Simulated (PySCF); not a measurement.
Symmetry of computed structures. Theory: CAM-B3LYP/def2-SVPD in PySCF (dipole) on a GFN2-xTB geometry, gas phase. The symmetry is that of the one conformer found, every atom within 0.08 Å of its image; none is proved a minimum here.

(1) Point group, rotor type and polarity of `[CH3:1]/[C:2]([F:3])=[C:4]1/[CH:5]=[C:6]([F:7])[CH2:8]1` with H–C1–C2–F3 -59° (nearest H)?

(2) Point group, rotor type and polarity of `[CH3:1]/[C:2]([F:3])=[C:4]1\[CH:5]=[C:6]([F:7])[CH2:8]1` with H–C1–C2–F3 59° (nearest H)?

(3) What symmetry has `[F:1][C@:2]12[CH:3]=[CH:4][C@:5]([F:6])([CH2:7]1)[CH2:8]2`?

(4) Point group, rotor type and polarity of `[F:1][C:2]1=[C:3]([F:4])[CH2:5][CH:6]=[CH:7][CH2:8]1`?

Results:

(1) Cs; near-prolate asymmetric top; symmetry number 1; 2 operations, which sort the 14 atoms into 12 sets; dipole 1.89 D, in the ab plane, which is the mirror; A, B, C = 5553, 1096, 925.8 MHz; heavy atoms equivalent by symmetry: none.

(2) Cs; near-prolate asymmetric top; symmetry number 1; 2 operations, which sort the 14 atoms into 12 sets; dipole 1.45 D, in the ab plane, which is the mirror; A, B, C = 5558, 1095, 925.4 MHz.

(3) C2v; asymmetric top; symmetry number 2; 4 operations, which sort the 14 atoms into 7 sets; dipole 0.79 D, along b, the twofold axis; A, B, C = 4264, 1835, 1596 MHz; heavy atoms equivalent by symmetry: F1/F6, C2/C5, C3/C4, C7/C8.

(4) C2v; asymmetric top; symmetry number 2; 4 operations, which sort the 14 atoms into 6 sets; dipole 3.14 D, along a, the twofold axis; A, B, C = 2954, 2119, 1253 MHz; heavy atoms equivalent by symmetry: F1/F4, C2/C3, C5/C8, C6/C7.

Cost: 4 timed runs behind this (TDDFT CAM-B3LYP/def2-SVPD; inputs of 14 atoms) took 41 to 56 s of wall time each, on one thread of Arm Neoverse V1 or Arm Neoverse V2. The hosts were shared, so the times are rough.
